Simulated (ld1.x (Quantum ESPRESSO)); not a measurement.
Pseudopotential generation for Am: PAW, PBEsol, fully relativistic.

- Element: Am
- Generator: ld1.x (Quantum ESPRESSO) 7.5
- Type: PAW
- Functional: PBEsol
- Relativity: fully relativistic
- Frozen core: [Xe] 4f14 5d10
- Valence charge: 17
- Reference configuration: 5f7 6s2 6p6 6d0 7s1.5 7p0.5
- Partial waves: 6s (bound): rcut 1.90, rcutus 2.20 bohr; 7s (bound): rcut 1.90, rcutus 2.20 bohr; 6p (bound): rcut 2.25, rcutus 2.50 bohr; 7p (bound): rcut 2.25, rcutus 2.50 bohr; 6d (bound, empty): rcut 2.75, rcutus 3.85 bohr; 6d channel at 2.65 Ry: rcut 2.75, rcutus 3.85 bohr; 5f (bound): rcut 1.15, rcutus 1.35 bohr; 5f channel at 1.65 Ry: rcut 1.15, rcutus 1.35 bohr
- Local potential: all-electron potential smoothed inside 3.00 bohr (lloc = -2)
- Core correction: Bessel-smoothed model core, default radius (core density twice the valence density)
- Augmentation charge: PSQ, inside the norm-conserving radii

Open shells are filled in proportion to 2j + 1 (rel_dist='average').

All-electron outer shells of the reference configuration (PBEsol, scalar-relativistic, ld1.x):

```tsv
shell	level (eV)	outermost node (bohr)	outermost maximum (bohr)
5p	-233.50	0.39	0.67
5d	-111.93	0.41	0.75
6s	-51.74	0.73	1.26
6p	-23.74	0.83	1.52
7s	-4.43	1.66	3.39
5f	-3.38	0.41	0.96
6d	-1.81	1.01	2.42
7p	-1.32	2.14	5.06
```

Question: Tests: 5f7 6s2 6p6 6d0 7s2 7p0; 5f7 6s2 6p6 6d0 7s1 7p0; 5f7 6s2 6p6 6d0 7s0 7p0; 5f6 6s2 6p6 6d0 7s0 7p0; 5f7 6s1 6p6 6d0 7s2 7p0; 5f7 6s2 6p6 6d0 7s0 7p1; 5f7 6s2 6p6 6d0 7s1 7p1. Which has the largest error in its energy relative to the reference configuration, and how large is it?

Answer: 5f6 6s2 6p6 6d0 7s0 7p0, with -11 meV (all-electron minus pseudo) on +39.22 eV.

The ghost test of this file was not conclusive.

Timing: the run behind this took 6.9 s of wall time on one thread (processor not recorded).
